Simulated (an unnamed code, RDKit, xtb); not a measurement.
Species: ammonia with 1 HF, sum formula NH₄F, charge 0, multiplicity 1. SMILES: F.N

Atoms: N1, H2, H3, H4, F5, H6. Bonds: N1-H2, N1-H3, N1-H4, F5-H6.

Optimised bond lengths (Å) and angles (degrees) at several levels: GFN-FF with xtb; UFF with RDKit; r2SCAN/def2-TZVP with the unnamed code; wB97X-V/def2-TZVP with the unnamed code; MP2/def2-TZVP with the unnamed code.

```csv
coordinate,GFN-FF,UFF,r2SCAN/def2-TZVP,wB97X-V/def2-TZVP,MP2/def2-TZVP
N1-H2,1.001,1.044,1.014,1.014,1.014
F5-H6,0.952,0.986,0.966,0.958,0.955
H2-N1-H3,107.2,106.7,107.5,107.8,107.4
```
